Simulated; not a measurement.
System: Si2H3, charge 0, multiplicity 2. It need not be the lowest isomer of its formula. SMILES: [SiH][SiH2]

Atoms: Si1, Si2, H3, H4, H5. Bonds: Si1-Si2, Si1-H3, Si2-H4, Si2-H5.

Optimised bond lengths (Å) and angles (degrees) at several levels: HF/def2-TZVP with the program; SVWN5/def2-TZVP with the program; PBE/def2-TZVP with the program; r2SCAN/def2-TZVP with the program; B3LYP-D3(BJ)/def2-TZVP with the program; PBE0/def2-TZVP with the program; wB97X-V/def2-TZVP with the program. All runs are spin-unrestricted. The HF solution is strongly spin-contaminated (⟨S²⟩ = 1.18, against 0.75 for a pure doublet); the functionals give 0.75 to 0.82.

```
coordinate  HF/def2-TZVP  SVWN5/def2-TZVP  PBE/def2-TZVP  r2SCAN/def2-TZVP  B3LYP-D3(BJ)/def2-TZVP  PBE0/def2-TZVP  wB97X-V/def2-TZVP
----------  ------------  ---------------  -------------  ----------------  ----------------------  --------------  -----------------
Si1-Si2            2.316              [?]          2.280             2.259                   2.290           2.275              2.271
Si1-H3             1.500              [?]          1.536             1.519                   1.523           1.526              1.521
Si2-H4             1.479            1.504          1.504             1.492                   1.488           1.492              1.487
Si2-H5             1.478              [?]          1.502             1.490                   1.487           1.491              1.487
Si2-Si1-H3          98.8              [?]           89.7              92.4                    88.5            88.0               87.7
Si1-Si2-H4         119.4              [?]          126.4             125.0                   128.7           128.0              128.6
Si1-Si2-H5         118.0              [?]          123.5             122.9                   123.2           123.7              123.8
H4-Si2-H5          108.5            107.1          106.7             107.5                   107.1           107.1              107.6
```

Problem. Complete the blanks.

Solution. 
- Si1-Si2, SVWN5/def2-TZVP: 2.241
- Si1-H3, SVWN5/def2-TZVP: 1.532
- Si2-H5, SVWN5/def2-TZVP: 1.501
- Si2-Si1-H3, SVWN5/def2-TZVP: 90.6
- Si1-Si2-H4, SVWN5/def2-TZVP: 124.2
- Si1-Si2-H5, SVWN5/def2-TZVP: 124.0
